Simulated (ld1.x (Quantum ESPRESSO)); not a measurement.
**berkelium: PAW pseudisation with LDA (PZ), scalar-relativistic reference atom.**

ld1.x (Quantum ESPRESSO) 7.5 was run on this input:

```
&input
   title='Bk', zed=97., rel=1, dft='PZ', iswitch=3,
   config='[Rn] 5f8 6d1 7s2 7p0',
   nld=4, rlderiv=3.65, eminld=-6.0, emaxld=5.0, deld=0.02
 /
 &inputp
   pseudotype=3, lpaw=.true., tm=.true., lloc=-1, rcloc=3.25,
   nlcc=.true., new_core_ps=.true.,
   which_augfun='PSQ', rmatch_augfun=0.75,
   file_pseudopw='Bk.UPF', file_wfcaegen='ae.wfc', file_wfcncgen='nc.wfc', file_beta='beta', file_chi='chi', file_wfcusgen='us.wfc'
 /
8
6S  1  0   2.00   0.00  1.65  2.00  0.0
7S  2  0   2.00   0.00  1.65  2.00  0.0
6P  2  1   6.00   0.00  2.20  2.50  0.0
7P  3  1   0.00   0.00  2.20  2.50  0.0
6D  3  2   1.00   0.00  2.70  3.35  0.0
6D  3  2   0.00   0.20  2.70  3.35  0.0
5F  4  3   8.00   0.00  0.85  1.20  0.0
5F  4  3   0.00   3.95  0.85  1.20  0.0
 &test
   configts(1)='5f8 6s2 6p6 6d1 7s2 7p0'
 /
```

Command:

```bash
ld1.x < Bk.in > Bk.out
```

Resulting log (shortened: banner, matrices, multipoles, cross overlaps and the repeated all-electron block are left out):

```
Program LD1 v.7.5
     --------------------------- All-electron run ----------------------------

     Bk
     scalar relativistic calculation

     atomic number is 97.00
     dft =PZ   lsd =0 sic =0 latt =0  beta=0.20 tr2=1.0E-14
     Exchange-correlation= PZ
                           (   1   1   0   0   0   0   0)
     mesh =1295 r(mesh) =  99.51307 a.u. xmin = -7.00 dx = 0.01250
     1 Ry =  13.60569312 eV, c = 137.03599908

     n l     nl                  e(Ry)          e(Ha)          e(eV)
     1 0     1S 1( 2.00)     -9722.4064     -4861.2032   -132280.0777
     2 0     2S 1( 2.00)     -1855.9311      -927.9656    -25251.2291
     2 1     2P 1( 6.00)     -1509.6360      -754.8180    -20539.6439
     3 0     3S 1( 2.00)      -476.6790      -238.3395     -6485.5478
     3 1     3P 1( 6.00)      -381.8614      -190.9307     -5195.4895
     4 0     4S 1( 2.00)      -125.3368       -62.6684     -1705.2943
     4 1     4P 1( 6.00)       -94.4633       -47.2316     -1285.2384
     3 2     3D 1(10.00)      -306.7181      -153.3590     -4173.1119
     5 0     5S 1( 2.00)       -28.7490       -14.3745      -391.1496
     5 1     5P 1( 6.00)       -18.9235        -9.4618      -257.4679
     4 2     4D 1(10.00)       -65.8945       -32.9473      -896.5404
     6 0     6S 1( 2.00)        -4.2854        -2.1427       -58.3055
     5 2     5D 1(10.00)        -9.2867        -4.6434      -126.3521
     4 3     4F 1(14.00)       -36.4355       -18.2177      -495.7298
     6 1     6P 1( 6.00)        -1.9619        -0.9810       -26.6933
     5 3     5F 1( 8.00)        -0.5649        -0.2824        -7.6855
     6 2     6D 1( 1.00)        -0.1533        -0.0767        -2.0861
     7 0     7S 1( 2.00)        -0.3523        -0.1761        -4.7928
     7 1     7P 1( 0.00)        -0.0865        -0.0432        -1.1767

     final scf error:  8.1E-15 reached in  30 iterations

     Etot =  -64123.323376 Ry,  -32061.661688 Ha, -872442.259878 eV

     Ekin =   77429.317134 Ry,   38714.658567 Ha, 1053479.527650 eV
     Encl = -164195.877370 Ry,  -82097.938685 Ha,-2233998.719563 eV
     Eh   =   23652.176868 Ry,   11826.088434 Ha,  321804.260155 eV
     Exc  =   -1008.940007 Ry,    -504.470004 Ha,  -13727.328120 eV

     normalization and overlap integrals

     s(1S/1S) =  1.000000  <r> =   0.0126  <r2> =    0.0002  r(max) =   0.0074
     s(2S/2S) =  1.000000  <r> =   0.0528  <r2> =    0.0033  r(max) =   0.0445
     s(2P/2P) =  1.000000  <r> =   0.0500  <r2> =    0.0031  r(max) =   0.0388
     s(3S/3S) =  1.000000  <r> =   0.1364  <r2> =    0.0213  r(max) =   0.1256
     s(3P/3P) =  1.000000  <r> =   0.1420  <r2> =    0.0234  r(max) =   0.1304
     s(4S/4S) =  1.000000  <r> =   0.2937  <r2> =    0.0973  r(max) =   0.2795
     s(4P/4P) =  1.000000  <r> =   0.3190  <r2> =    0.1155  r(max) =   0.3013
     s(3D/3D) =  1.000000  <r> =   0.1295  <r2> =    0.0196  r(max) =   0.1068
     s(5S/5S) =  1.000000  <r> =   0.6000  <r2> =    0.4024  r(max) =   0.5699
     s(5P/5P) =  1.000000  <r> =   0.6789  <r2> =    0.5173  r(max) =   0.6378
     s(4D/4D) =  1.000000  <r> =   0.3300  <r2> =    0.1252  r(max) =   0.3051
     s(6S/6S) =  1.000000  <r> =   1.3146  <r2> =    1.9314  r(max) =   1.2066
     s(5D/5D) =  1.000000  <r> =   0.7875  <r2> =    0.7040  r(max) =   0.7138
     s(4F/4F) =  1.000000  <r> =   0.3215  <r2> =    0.1203  r(max) =   0.2626
     s(6P/6P) =  1.000000  <r> =   1.6544  <r2> =    3.0886  r(max) =   1.4554
     s(5F/5F) =  1.000000  <r> =   1.1870  <r2> =    1.7411  r(max) =   0.8939
     s(6D/6D) =  1.000000  <r> =   3.1648  <r2> =   12.2713  r(max) =   2.2262
     s(7S/7S) =  1.000000  <r> =   3.7376  <r2> =   15.8459  r(max) =   3.1591
     s(7P/7P) =  1.000000  <r> =   5.7980  <r2> =   38.7837  r(max) =   4.7128

     ------------------------ End of All-electron run ------------------------

     --------------------- Generating PAW atomic setup --------------------

      Generating local potential from pseudized AE potential:
      Matching radius rcloc =   3.2500

      Local pseudo, rcloc= 3.239 Estimated cut-off energy=     2.35 Ry

      Computing core charge for nlcc:

       r > 0.92 : true rho core
      Core charge pseudized with two Bessel functions
      Integrated core pseudo-charge :  30.86
      Wfc-us  6S rcutus= 2.014  Estimated cut-off energy=    13.60 Ry
      Wfc-us  7S rcutus= 2.014  Estimated cut-off energy=    26.89 Ry
      Wfc-us  6P rcutus= 2.523  Estimated cut-off energy=    13.42 Ry
      Wfc-us  7P rcutus= 2.523  Estimated cut-off energy=    24.49 Ry
      Wfc-us  6D rcutus= 3.321  Estimated cut-off energy=    10.40 Ry
      Wfc-us  6D rcutus= 3.321  Estimated cut-off energy=    12.42 Ry
      Wfc-us  5F rcutus= 1.192  Estimated cut-off energy=   110.02 Ry
      Wfc-us  5F rcutus= 1.192  Estimated cut-off energy=   140.06 Ry

     Required augmentation: PSQ   radius:    0.750000

     Q pseudized with Bessel functions
     Expected ecutrho=     951.2273 due to l1=  3   l2=  3

     Estimated PAW energy =-1195.278036 Ryd

     ------------------- End of pseudopotential generation -------------------

     Computing logarithmic derivative in   3.64756
     Computing logarithmic derivative in   3.64756
     Computing the partial wave expansion
     R is outside the sphere for l=    0 j= 0.00
     R is outside the sphere for l=    0 j= 0.00
     R is outside the sphere for l=    1 j= 0.00
     R is outside the sphere for l=    1 j= 0.00
     R is outside the sphere for l=    2 j= 0.00
     R is outside the sphere for l=    2 j= 0.00
     R is outside the sphere for l=    3 j= 0.00
     R is outside the sphere for l=    3 j= 0.00

     ---------------------- Testing the pseudopotential ----------------------

     Bk
     scalar relativistic calculation

     atomic number is 97.00   valence charge is 19.00
     dft = SLA  PZ   NOGX NOGC   lsd =0 sic =0 latt =0  beta=0.20 tr2=1.0E-14
     mesh =1295 r(mesh) =  99.51307 xmin = -7.00 dx = 0.01250

     n l     nl             e AE (Ry)        e PS (Ry)    De AE-PS (Ry)
     4 3     5F   1( 8.00)       -0.56487       -0.56482       -0.00005
     1 0     6S   1( 2.00)       -4.28538       -4.28534       -0.00004
     2 1     6P   1( 6.00)       -1.96192       -1.96189       -0.00003
     3 2     6D   1( 1.00)       -0.15333       -0.15332       -0.00001
     2 0     7S   1( 2.00)       -0.35227       -0.35226       -0.00000
     3 1     7P   1( 0.00)       -0.08648       -0.08649        0.00000

     eps = 1.8E-15  iter =  7

     Etot =  -64123.323376 Ry,  -32061.661688 Ha, -872442.259878 eV
     Etotps = -1195.278036 Ry,    -597.639018 Ha,  -16262.586160 eV

     Ekin =     448.929030 Ry,     224.464515 Ha,    6107.990622 eV
     Encl =    -836.951309 Ry,    -418.475655 Ha,  -11387.302670 eV
     Ehrt =     201.684405 Ry,     100.842203 Ha,    2744.056126 eV
     Ecxc =   -1008.940163 Ry,    -504.470082 Ha,  -13727.330238 eV
     (Ecc =    -103.818300 Ry,     -51.909150 Ha,   -1412.519931 eV)

     ---------------------- End of pseudopotential test ----------------------
```

Generation and configuration tests took about 2.5 s on one core of a shared server CPU.
